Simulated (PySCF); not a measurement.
## Electron correlation in Cm (curium, neutral)

[Rn] 5f6 6d2 7s2, one real determinant (an excited configuration). Calculation: PySCF 2.14, in cc-pVDZ-X2C (9s8p6d4f1g, 100 functions); scalar relativity by spin-free X2C-1e. Frozen: [Xe] 4f14 5d10; 18 electrons correlated.

```
  level  correlation energy (mhartree)
   CCSD                        -448.19
    (T)                         -16.04
CCSD(T)                        -464.23
```

Diagnostics: T1 = 0.018, D1 = 0.0933, largest double amplitude 0.059.

The real determinant used has ⟨L²⟩ near 24 against 42 for a pure I term, so it mixes terms. Spin-orbit coupling, absent here, splits the open shell strongly.

Cost of the coupled-cluster step: about 70 core-seconds, for 18 correlated electrons.

The reference is one real determinant that mixes LS terms of this configuration.
